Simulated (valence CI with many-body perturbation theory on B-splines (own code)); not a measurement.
# Bh⁷³⁺ in brief

Calculated by relativistic CI+MBPT: six valence electrons over a frozen Dirac-Fock core [Ar] 3d10, a basis of 9 s, 9 p, 8 d, 6 f, 3 g, 1 h functions for each j, with the one-electron correlation potential Σ1, the two-electron term Σ2, the three-electron term Σ3, Breit, model QED; selected CI, second order for the rest, scaled by the run's own slope (own B-spline code, finite nucleus).

No measured spectrum was set against this ion. As an estimate, large intervals hold to a few tenths of a per cent, small ones and those within an open d or f shell to about a per cent. Among the levels kept, up to 720 cm⁻¹ of a level comes from second order outside the variational space, and about a tenth of that is noise between levels of different J, which matters for small intervals.

Levels are named by their leading jj configuration (3d3/2^4 stands for four electrons in 3d with j = 3/2), which in mixed levels can hold well under half, so a name can repeat and another be missing.

Rates and lifetimes use the calculated energies. Strong lines usually hold to 10 to 20 %, long lifetimes can be off by a factor of two.

**Question.** What is the ground level?

**Answer.** (4s^2 4p1/2^2 4p3/2^2) J=2, composition 67 % 4s2.4p4 3P + 33 % 4s2.4p4 1D, g = 1.324.

**Question.** Among levels below 76.082 Ry, which E1 lines absorb most strongly from the ground level?

**Answer.** to (4s^2 4p1/2 4p3/2^2 4d3/2) J=2 at 1.209 nm, f = 0.659; to (4s^2 4p1/2^2 4p3/2 4d5/2) J=3 at 2.819 nm, f = 0.495; to (4s^2 4p1/2 4p3/2^2 4d3/2) J=3 at 1.217 nm, f = 0.466.

**Question.** What is the ionisation energy?

**Answer.** 5738.7 eV; NIST lists 5740 ± 90 eV (theoretical).

**Question.** Where does the other parity begin?

**Answer.** At (4s^2 4p1/2^2 4p3/2 4d3/2) J=2, 20.461 Ry.

**Question.** What are the static dipole polarisabilities of the lowest levels?

**Answer.** (4s^2 4p1/2^2 4p3/2^2) J=2 0.00525; (4s^2 4p1/2^2 4p3/2^2) J=0 0.00524 bohr³, of which the core gives 0.000336.

**Question.** Name the longest-lived excited levels whose lifetime is computed, and their main decay.

**Answer.** (4s^2 4p1/2^2 4p3/2 4d3/2) J=0 at 20.845 Ry lives 17.6 s, mostly by E2 to (4s^2 4p1/2^2 4p3/2 4d3/2) J=2; (4s^2 4p1/2^2 4p3/2^2) J=0 at 1.105 Ry lives 85.0 ms, mostly by E2 to (4s^2 4p1/2^2 4p3/2^2) J=2; (4s^2 4p1/2^2 4p3/2 4d5/2) J=4 at 30.505 Ry lives 77.8 ns, mostly by M1 to (4s^2 4p1/2^2 4p3/2 4d3/2) J=3.

**Question.** How well does LS coupling describe the low levels?

**Answer.** Among the lowest 20 levels the leading LS term, summed over configurations, holds 45 % on average. For single configurations the figures are 44 % in LS and 95 % in jj coupling. Terms mix most in the J = 2 level at 52.269 Ry, where the leading one holds 22 %.

Time and hardware: the calculation behind this took 13 min of wall time on one thread of Intel Xeon at 2.3 GHz. The host was shared, so the time is rough.
